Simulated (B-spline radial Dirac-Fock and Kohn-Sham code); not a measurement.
## Subshell cross sections of Lr⁷⁺, photon energy 597 eV

System: the Lr⁷⁺ ion, [Rn] 5f10.

Level of theory: independent-particle photoionisation in a Dirac-Hartree-Slater potential with a Latter tail, all multipoles, thresholds from Dirac-Fock ΔSCF; a radial B-spline solver. The asymmetry parameter β is from the dipole term alone. Kinetic energies are from the vacuum level. Open shells are spread statistically over j, without multiplet splitting.

| subshell | electrons | binding (eV) | kinetic (eV) | σ (kb) | β |
| --- | --- | --- | --- | --- | --- |
| 5p1/2 | 2 | 549.3 | 47.71 | 36.6 | 0.74 |
| 5p3/2 | 4 | 431.5 | 165.5 | 142 | -0.21 |
| 5d3/2 | 4 | 295.6 | 301.4 | 95.2 | -0.60 |
| 5d5/2 | 6 | 277.8 | 319.2 | 172 | 0.04 |
| 5f5/2 | 4.29 | 124.8 | 472.2 | 175 | 0.36 |
| 5f7/2 | 5.71 | 121.6 | 475.4 | 237 | 0.44 |
| 6s | 2 | 180.7 | 416.3 | 11.3 | 0.59 |
| 6p1/2 | 2 | 147.3 | 449.7 | 7.61 | 0.00 |
| 6p3/2 | 4 | 122.0 | 475.0 | 34.3 | 0.38 |

Branching ratios of the spin-orbit partners (statistical value in brackets): 5p 3.89 (2.00), 5d 1.81 (1.50), 5f 1.35 (1.33), 6p 4.50 (2.00).

Run: 7.3 s of CPU time on 1 thread of Neoverse-V1 (shared host), peak memory 0.43 GiB.

Values without a named source are computed, but for edge energies of neutral atoms, which are taken from tables.
